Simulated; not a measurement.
Reaction (redistribution): `N[AsH]S` + `[CH3][AlH][O]C[SiH3]` → `N[AsH][SiH3]` + `[CH3][AlH][O]CS`

Computed with an electronic-structure code on PBE0-D4/def2-TZVP structures; ΔE is electronic, products minus reactants. CBS: MP2 limit from def2 TZ/QZ plus the TZ coupled-cluster correction, frozen cores. DFT in def2-TZVPP. B3LYP here is the variant with VWN-RPA as its local correlation; programs differ in this. For As outer-core shells are correlated without core-valence functions, which leaves a few kJ/mol of doubt a bond. Scalar relativity is left out up to krypton. One conformer a species, not always the lowest. Close contacts that the SMILES don't draw, and that count in the energies: S···Al 2.56 Å in `[CH3][AlH][O]CS`.

| level | ΔE (eV) |
| --- | --- |
| B3LYP-D4 | 0.19 |
| PBE | 0.06 |
| PBE0 | 0.05 |
| B3LYP | 0.25 |
| MP2/def2-TZVPP | 0.11 |
| SCS-MP2/def2-TZVPP | 0.16 |
| CCSD/def2-TZVPP | 0.14 |
| MP2/def2-QZVPP | 0.12 |

Problem. What does CCSD(T)/CBS give? (Estimate.)

Solution. Computed: +0.11 eV. The listed levels differ from it by 0.08, -0.05, -0.06, 0.14, 0.00, 0.05, 0.03, 0.01 eV.

Largest T1 diagnostic among the species: 0.012.

In def2-TZVPP, CCSD(T) changes the Hartree–Fock value by −0.22 eV (the triples alone add −0.05 eV) and MP2 changes it by −0.21 eV. The D4 term adds −0.06 eV with B3LYP and −0.03 eV with PBE0; it sums over pairs of atoms, weighted by their polarisabilities, and B3LYP, whose exchange is more repulsive, gets the larger term.

CCSD(T)/CBS has its own doubt, a few kJ/mol and more with outer-core shells, so smaller differences from it don't rank the levels.

Wall times of runs on species here (7 to 14 atoms): PBE0-D4/def2-TZVPP single point (4 runs), 2.8 to 7.5 s each; MP2/def2-QZVPP single point (4 runs), 18 to 45 s each; PBE0-D4/def2-TZVP relaxation (4 runs), 35 s to 3.6 min each; CCSD(T)/def2-TZVPP single point (4 runs), 57 s to 17 min each. They ran on 2 to 4 threads of Arm Neoverse N1 or Arm Neoverse V1. The hosts were shared, and the program was a development build.
